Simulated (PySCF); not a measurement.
PBE against PBE0 for molecules with a metal or metalloid centre: HOMO–LUMO gap of the Kohn–Sham levels.

Values in eV, from PySCF. Where two bases are given, the first is that of PBE. PBE0 is a level with its own limits.

```csv
system,basis,PBE,PBE0,PBE − PBE0
Ge(F)4 singlet,def2-TZVP,7.49,10.84,-3.36
Al(Me)2(OSiOH3) singlet,def2-SVP,5.23,7.40,-2.17
Si(OSiH3)4 singlet,def2-SVP,6.07,8.47,-2.40
Ga(Me)3(HOMe) singlet,def2-SVP,5.15,7.36,-2.20
Ga(F)2(Cl)(NH3) singlet,def2-TZVP,5.82,8.21,-2.38
Al(H)3(MeCN) singlet,def2-TZVP,4.05,6.29,-2.24
C[Si](C)(O)/C=[CH]/[GeH3] singlet,def2-SVP,4.96,7.22,-2.26
Al(H)(OMe)(OSiMe3) singlet,def2-SVP,5.77,8.10,-2.33
Sn(H)3(SiMe3) singlet,def2-SVP,6.15,7.97,-1.82
Be(Br)(OH) singlet,def2-TZVP,6.14,8.12,-1.98
Zn(I)(tBu) singlet,def2-TZVP,3.29,5.00,-1.71
Bi(SiH3)3 singlet,def2-TZVP,4.85,6.46,-1.61
[CH3][Ge]([CH3])([CH3])[O][SiH3] singlet,def2-SVP,6.32,8.63,-2.31
B(H)(Me)(tBu) singlet,def2-SVP,4.81,7.18,-2.37
F[SiH](F)[SiH2][SiH2]Cl singlet,def2-TZVP,5.18,7.18,-1.99
In(H)2(Cl) singlet,def2-TZVP,4.16,6.19,-2.04
B(CF3)2(Me) singlet,def2-TZVP,4.63,7.29,-2.66
B(Br)2(Vi) singlet,def2-TZVP,3.69,5.81,-2.12
[OH][Al]([OH])[SiH2]F singlet,def2-TZVP,5.31,7.25,-1.95
C[Si](C)(O)[O][Al]([OH])[OH] singlet,def2-SVP,5.78,8.35,-2.57
B(OMe)3 singlet,def2-TZVP,6.73,9.11,-2.38
Si(H)2(Me)(NHiPr) singlet,def2-SVP,5.52,7.79,-2.27
In(Vi)(OH)2 singlet,def2-TZVP,4.32,6.82,-2.49
O[Si](O)(O)C#C[SiH3] singlet,def2-TZVP,5.40,7.54,-2.14
```

Q: What do these rows say about the size and sign of the difference from PBE0?

A: The mean difference from PBE0 is -2.24 eV (median -2.25) and the mean absolute one 2.24 eV (median 2.25); PBE lies above in 0 and below in 24 of 24 cases. It is closest for Bi(SiH3)3 singlet (-1.61), Zn(I)(tBu) singlet (-1.71), Sn(H)3(SiMe3) singlet (-1.82) and furthest off for Ge(F)4 singlet (-3.36), B(CF3)2(Me) singlet (-2.66), C[Si](C)(O)[O][Al]([OH])[OH] singlet (-2.57).
